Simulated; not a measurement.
The numbers below are computed, except where a source is named.
Problem. Th+, 89 electrons, occupied as [Rn] 6d1 7s2. Level of theory: Dirac Kohn-Sham, PBEsol, spin-unpolarised, spherical densities, finite nucleus; open shells fill j = l - 1/2 first; Fermi nuclear charge, rms radius 5.7848 fm (a radial shooting solver on a logarithmic mesh with Libxc functionals). Some entries of the table are withheld. Estimate them.

orbital,occ.,eigenvalue (eV),<r> (bohr)
1s1/2,2,-109636.2,0.01411
2s1/2,2,-20316.59,0.05849
2p1/2,2,-19596.65,(1)
2p3/2,4,-16165.89,(2)
3s1/2,2,-5096.383,0.1522
3p1/2,2,-4764.967,0.1431
3p3/2,4,-3979.310,0.1610
3d3/2,4,-3442.730,0.1390
3d5/2,6,-3281.416,0.1444
4s1/2,2,-1286.065,0.3317
4p1/2,2,-1137.041,0.3304
4p3/2,4,-934.4613,0.3665
4d3/2,4,-693.8321,(3)
4d5/2,6,-656.3471,(4)
4f5/2,6,(5),0.3677
4f7/2,8,(6),0.3732
5s1/2,2,-288.8949,0.6983
5p1/2,2,-231.9902,(7)
5p3/2,4,-185.4671,(8)
5d3/2,4,-101.8580,0.9137
5d5/2,6,-95.0115,0.9421
6s1/2,2,-52.9329,1.534
6p1/2,2,-36.4312,1.711
6p3/2,4,-28.4558,1.929
7s1/2,2,-10.0790,3.714
6d3/2,1,-9.8507,2.796
6d5/2,0,-9.2208,2.910

Solution. 
(1) 2p1/2 <r> (bohr): 0.04747
(2) 2p3/2 <r> (bohr): 0.05742
(3) 4d3/2 <r> (bohr): 0.3644
(4) 4d5/2 <r> (bohr): 0.3753
(5) 4f5/2 eigenvalue (eV): -340.6261
(6) 4f7/2 eigenvalue (eV): -331.0690
(7) 5p1/2 <r> (bohr): 0.7286
(8) 5p3/2 <r> (bohr): 0.8078

Run time: the calculation behind this took 0.24 s of wall time on one thread (processor not recorded).
